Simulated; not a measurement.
Basis sets compared for CrBr₂. Charge 0, multiplicity 5. Geometry PBE-D4/def2-TZVP. The program on 2 threads of Intel Xeon Platinum 8259CL on a shared host; times are rough, and most runs start from earlier orbitals.

```xyz
3

Cr    0.000    0.000    0.000
Br    0.910   -1.366    1.649
Br   -0.909    1.366   -1.649
```

The 6-31G sets use Cartesian d functions. B3LYP takes the VWN-RPA correlation. At PBE-D4/def2-SVP the charge 0 quintet is spin-contaminated (final ⟨S²⟩ up to 6.12, 6.00 for a pure state). At PBE-D4/def2-SVP, PBE-D4/def2-TZVP, PBE-D4/def2-TZVPD the gap within one spin of the charge 0 quintet nearly closes, so an electron or hole may be smeared out by delocalisation error.

Binding counts from free atoms (Cr septet, Br doublet) in the same basis, without a counterpoise term.

```csv
level,functions,energy (Eh),HOMO (eV),LUMO (eV),binding per atom (eV),wall time
HF/STO-3G,54,-6121.8963,-7.33,5.88,3.75,3.8 s
HF/6-31G,87,-6187.4725,-10.91,-0.84,1.83,6 s
HF/def2-TZVP,141,-6188.3151,-10.85,-0.40,1.67,20 s
PBE-D4/def2-SVP,95,-6191.1161,-5.61,-5.61,2.32,11 s
PBE-D4/def2-TZVP,141,-6191.8914,-5.74,-5.71,2.28,20 s
r2SCAN-D4/def2-TZVP,141,-6192.8450,-6.22,-5.75,2.23,35 s
B3LYP-D4/6-31G,87,-6192.1168,-7.22,-4.65,2.59,18 s
B3LYP-D4/def2-TZVP,141,-6192.9741,-7.28,-4.82,2.20,45 s
PBE0-D4/def2-SVP,95,-6191.3170,-7.53,-4.74,2.17,36 s
PBE0-D4/def2-TZVP (with forces),141,-6192.0890,-7.63,-4.64,2.17,83 s
```

Question: Estimate the rows for PBE-D4/def2-TZVPD, r2SCAN-D4/def2-TZVPD, PBE0-D4/def2-TZVPD.

Answer: 
```csv
level,functions,energy (Eh),HOMO (eV),LUMO (eV),binding per atom (eV),wall time
PBE-D4/def2-TZVPD,162,-6191.8929,-5.78,-5.75,2.29,23 s
r2SCAN-D4/def2-TZVPD,162,-6192.8461,-6.24,-5.76,2.24,28 s
PBE0-D4/def2-TZVPD,162,-6192.0904,-7.65,-4.66,2.18,49 s
```
